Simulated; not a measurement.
The numbers below are computed, except where a source is named.
All-electron atom: Ir V in [Kr] 4d10 4f14 5s2 5p5.75 5d5 6p0.25 (fractional occupations, a model configuration).

Level of theory: Dirac Kohn-Sham, PBE, spin-unpolarised, spherical densities, finite nucleus; open shells fill j = l - 1/2 first; Fermi nuclear charge, rms radius 5.4032 fm (a radial shooting solver on a logarithmic mesh with Libxc functionals).

Energy parts (eV):
part                       energy
total                  -485732.78
kinetic                 553227.84
electron-nucleus      -1215293.47
Hartree                 185782.98
exchange-correlation     -9450.12

Orbitals (lengths in bohr, moments of r in powers of bohr):
orbital  occ.  eigenvalue (eV)       <r^4>
1s1/2       2        -76032.27   4.815e-07
2s1/2       2        -13331.94  0.00007087
2p1/2       2        -12776.52  0.00004232
2p3/2       4        -11149.03  0.00006393
3s1/2       2        -3155.455    0.002592
3p1/2       2        -2905.813    0.002270
3p3/2       4        -2549.451    0.003079
3d3/2       4        -2131.358    0.002061
3d5/2       6        -2054.340    0.002260
4s1/2       2        -711.5044     0.05935
4p1/2       2        -606.0108     0.06394
4p3/2       4        -521.7255     0.08629
4d3/2       4        -348.5008      0.1061
4d5/2       6        -332.8507      0.1164
5s1/2       2        -145.7104       1.621
4f5/2       6        -112.5109      0.2495
5p1/2       2        -112.2108       2.300
4f7/2       8        -109.3834      0.2648
5p3/2    3.75         -98.1653       3.192
5d3/2       4         -52.3605       9.391
5d5/2       1         -50.7457       10.38
6s1/2       0         -42.7012       45.58
6p1/2    0.25         -34.2726       75.53
6p3/2       0         -31.9060       97.09
6d3/2       0         -20.9640       290.3
6d5/2       0         -20.6531       307.5
5f5/2       0         -18.4947       196.9
5f7/2       0         -18.4387       200.3

The highest occupied level is 6p1/2 at -34.273 eV. The configuration is held as typed, so some empty levels lie below it. Summed over all electrons, <r^2> = 34.18 bohr^2, which gives a Langevin (diamagnetic) susceptibility term of -27.1 x 10^-6 cm^3/mol. The electron density at the nucleus is 1.821e+06 e/bohr^3. The density falls to 0.001 e/bohr^3 at r = 3.33 bohr.

Cost: the calculation behind this took 0.12 s of wall time on one thread (processor not recorded).
